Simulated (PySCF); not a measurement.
Unrelated species, one level of theory. Method: PySCF 2.14.0, density-fitted response routines, TDDFT wB97X-D/def2-SVPD, vertical, gas phase, core orbitals frozen in the response. Geometries: GFN2-xTB; one conformer of each isolated species. Triplets are in the Tamm–Dancoff approximation. 'Strongest' means the level of largest summed f among the lowest 8 singlets; it needn't be the same kind of state in each. Ions are computed without counter-ions or solvent.

Question: Rank by computed lowest singlet excitation energy, highest first.
A. `C/C(=C\F)C(=O)Cl`
B. `N[SiH2]C1CCC1`
C. `C=C[CH+]CF`
D. `C(=C)/C=C(\O[SiH3])C`
E. `C(#C)C[S@@+](CC)C`
F. `C1[SiH2]N(C)CC1`
G. `C[Si@H]1CCCN1`
H. `C=C(Cl)O/C=C\F`

Answer: B (6.57 eV), G (6.25 eV), H (6.04 eV), E (5.90 eV), F (5.74 eV), D (5.45 eV), C (4.95 eV), A (4.63 eV).

```csv
SMILES,S1 (eV),gap (eV),f (strongest),T1 (eV),first f ≥ 0.01 (nm),S1 mainly
N[SiH2]C1CCC1,6.57,11.29,0.04,6.31,189,H→L (90%)
C[Si@H]1CCCN1,6.25,10.68,0.08,6.08,180,H→L (70%)
C=C(Cl)O/C=C\F,6.04,10.02,0.56,4.03,199,H→L+1 (68%)
C#CC[S@+](C)CC,5.90,10.89,0.07,5.21,192,H→L (71%)
CN1CCC[SiH2]1,5.74,10.21,0.06,5.59,202,H→L (86%)
C=C/C=C(/C)O[SiH3],5.45,9.03,0.83,3.17,227,H→L (97%)
C=C[CH+]CF,4.95,8.73,0.38,2.67,250,H→L (95%)
C/C(=C\F)C(=O)Cl,4.63,9.64,0.26,3.51,219,H-1→L (92%)
```

H and L stand for HOMO and LUMO.

Mean S1 by what the SMILES shows (count): single bonds only 6.18 eV (3); a double or triple bond but no aromatic ring 5.39 eV (5).

Timing: 8 timed runs behind this (TDDFT wB97X-D/def2-SVPD; inputs of 11 to 18 atoms) took 14 to 68 s of wall time each (median 37 s), on one thread of Arm Neoverse N1 or Arm Neoverse V2 (where recorded). Some hosts were shared with other jobs, which can slow a run.
